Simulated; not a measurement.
Species: the polonium ion Po+. Configuration: [Hg] 6p3 (the NIST ground configuration). Method: scalar-relativistic Kohn-Sham, RPBE, spin-polarised, spherical densities, finite nucleus; open shells are filled with parallel spins first (spin-orbit coupling, left out, can overturn this in heavy ions); Fermi nuclear charge, rms radius 5.5628 fm; computed with a radial shooting solver on a logarithmic mesh with Libxc functionals.

Normalised radial functions P(r) = r R(r), r in bohr:

r	5p down	6p up	6p down
0.0005966	0.0014	0.0005	0.0005
0.0008282	0.0024	0.0008	0.0008
0.001141	0.0041	0.0013	0.0013
0.001583	0.0070	0.0022	0.0022
0.00218	0.0118	0.0038	0.0037
0.003027	0.0200	0.0064	0.0063
0.004168	0.0332	0.0106	0.0105
0.005786	0.0550	0.0176	0.0174
0.007968	0.0883	0.0281	0.0280
0.01106	0.1384	0.0441	0.0438
0.01523	0.2037	0.0649	0.0645
0.02115	0.2789	0.0889	0.0883
0.02912	0.3332	0.1061	0.1054
0.04043	0.3147	0.1001	0.0994
0.05612	0.1555	0.0491	0.0487
0.07728	-0.1416	-0.0458	-0.0455
0.1073	-0.4327	-0.1380	-0.1371
0.1477	-0.3971	-0.1245	-0.1236
0.2051	0.1159	0.0414	0.0412
0.2824	0.6453	0.2055	0.2041
0.3921	0.4563	0.1263	0.1251
0.54	-0.4513	-0.1733	-0.1727
0.7496	-1.1867	-0.3369	-0.3337
1.032	-1.0866	-0.0940	-0.0890
1.433	-0.5300	0.3793	0.3812
1.973	-0.1453	0.6859	0.6718
2.739	-0.0191	0.6515	0.6376
3.803	-0.0010	0.3743	0.3956
5.237	0.0000	0.1380	0.1533
7.27	0.0000	0.0265	0.0328
10.01	0.0000	0.0023	0.0036
13.9	0.0000	0.0001	0.0001

5p down: eigenvalue -114.48 eV, 3 radial nodes at r = 0.0672, 0.193, 0.467 bohr, <r> = 0.920 bohr, 90 % of the charge inside 1.32 bohr. 6p up: eigenvalue -13.746 eV, 4 radial nodes at r = 0.0671, 0.192, 0.454, 1.11 bohr, <r> = 2.60 bohr, 90 % of the charge inside 3.81 bohr. 6p down (empty): eigenvalue -11.539 eV, 4 radial nodes at r = 0.0671, 0.192, 0.453, 1.10 bohr, <r> = 2.66 bohr, 90 % of the charge inside 3.94 bohr.

Run time: the calculation behind this took 0.26 s on one thread (processor not recorded).
